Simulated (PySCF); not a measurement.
Lowest empty level (eV) of eight compounds of closed-shell metals: PBE beside PBE0, computed with PySCF for isolated molecules in the bases named; differences from unrounded values. The eight are the first of their class met in an unordered collection, after screening for sound electronic states; none was chosen by its value. Each molecule has one DFT geometry for both levels.

```csv
molecule,basis,PBE0,PBE,difference
"Al(Cl)(Me)(vinyl) (C3H6AlCl), SMILES C=[CH][Al]([CH3])[Cl]",def2-TZVP,-1.38,___,___
"CH6AlOP, SMILES [CH3][Al]([OH])[PH2]",def2-TZVP,-0.42,-1.18,-0.76
"Zn(F)(OSiH3) (FH₃OSiZn), SMILES [F][Zn][O][SiH3]",def2-TZVP,-1.68,-2.64,-0.97
"Al(Cl)3(NH3) (AlCl3H3N), SMILES N.[Cl][Al]([Cl])[Cl] (of its parts, which are bonded in the computed structure), neutral, multiplicity 1",def2-TZVP,-0.50,___,___
"Ga(F)(OH)2(OH2) (FGaH4O3), SMILES O.[OH][Ga]([OH])[F] (of its parts, which are bonded in the computed structure), neutral, multiplicity 1",def2-TZVP,-0.51,___,___
"Ga(H)(Me)(OMe) (C2H7GaO), SMILES [GaH]([O]C)[CH3]",def2-TZVP,-0.74,-1.52,-0.79
"Al(H)2(Me)(MeCN) (C3H8AlN), SMILES CC#N.[CH3][AlH2] (of its parts, which are bonded in the computed structure), neutral, multiplicity 1",def2-TZVP,-0.81,-1.85,-1.04
"Mg(F)(NMe2) (C2H6FMgN), SMILES C[N](C)[Mg][F]",def2-TZVP,-1.31,-2.06,-0.75
```

Problem. What belongs in the gaps? (An estimate is asked for; the answer gives what the named calculation found.)

Solution. 
- Ga(F)(OH)2(OH2) (FGaH4O3), SMILES O.[OH][Ga]([OH])[F] (of its parts, which are bonded in the computed structure), neutral, multiplicity 1, PBE: -1.46
- Ga(F)(OH)2(OH2) (FGaH4O3), SMILES O.[OH][Ga]([OH])[F] (of its parts, which are bonded in the computed structure), neutral, multiplicity 1, difference: -0.95
- Al(Cl)(Me)(vinyl) (C3H6AlCl), SMILES C=[CH][Al]([CH3])[Cl], PBE: -2.25
- Al(Cl)(Me)(vinyl) (C3H6AlCl), SMILES C=[CH][Al]([CH3])[Cl], difference: -0.87
- Al(Cl)3(NH3) (AlCl3H3N), SMILES N.[Cl][Al]([Cl])[Cl] (of its parts, which are bonded in the computed structure), neutral, multiplicity 1, PBE: -1.32
- Al(Cl)3(NH3) (AlCl3H3N), SMILES N.[Cl][Al]([Cl])[Cl] (of its parts, which are bonded in the computed structure), neutral, multiplicity 1, difference: -0.83

PBE lies below PBE0 in 8 and above it in 0 of the eight; the mean signed difference is -0.87 and the largest -1.04 eV.
